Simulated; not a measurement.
Reactions of C3H7B (`BC1CC1`).

Isolated molecules relaxed with PBE0-D4/def2-TZVP; ΔE leaves out vibrations. CBS: MP2 limit from def2 TZ/QZ plus the TZ coupled-cluster correction, frozen cores. This one scheme is used for every species. Double bonds are as drawn, so ΔE can hold a change between cis and trans. Functionals use def2-TZVPP. For Br outer-core shells are correlated without core-valence functions, which leaves a few kJ/mol of doubt a bond. Scalar relativity is left out up to krypton. Each species was taken in one conformer, which may not be the lowest. Close contacts that the SMILES don't draw, and that count in the energies: Br···B 2.40 Å in `B[SiH](Br)N=C`.

| reaction | CCSD(T)/CBS(def2) (kcal/mol) |
| --- | --- |
| `BC1CC1` + `FCF` → `BC(F)F` + `C1CC1` | 12.9 |
| `BC1CC1` + CH₄ → `CC1CC1` + BH₃ | 18.5 |
| `BC1CC1` + `CNC` → `BN(C)C` + `C1CC1` | -31.8 |
| `BC1CC1` + `C[SiH2]N[SiH3]` → `BN([SiH3])[SiH2]C` + `C1CC1` | ? |
| `BC1CC1` + `C=N[SiH2]Br` → `B[SiH](Br)N=C` + `C1CC1` | 9.6 |
| `BC1CC1` + `CBNC` → `BN(C)BC` + `C1CC1` | ? |
| `BC1CC1` + H₂O → `OC1CC1` + BH₃ | 28.9 |
| `BC1CC1` + `O/C=C(\O)F` → `B/C(O)=C(\O)F` + `C1CC1` | -5.9 |

(1) Fill in the missing values. (Estimate.)

Largest T1 diagnostic: 0.014, for `B/C(O)=C(\O)F`.

Answers

(1) The program gave: `BC1CC1` + `C[SiH2]N[SiH3]` → `BN([SiH3])[SiH2]C` + `C1CC1`: -23.6 kcal/mol; `BC1CC1` + `CBNC` → `BN(C)BC` + `C1CC1`: -17.3 kcal/mol.

Wall times of runs on species here (3 to 15 atoms): PBE0-D4/def2-TZVPP single point (19 runs), 0.2 to 6 s each on 2 to 4 threads, plus one NVIDIA H100 GPU for one of the runs; PBE0-D4/def2-TZVP vibrational analysis (17 runs), 0.8 s to 5 min each on 2 to 4 threads, plus one NVIDIA H100 GPU for one of the runs. They ran on various AMD EPYC, Arm Neoverse and Intel Xeon processors (where recorded). Some hosts and some GPUs were shared, and the program was a development build.
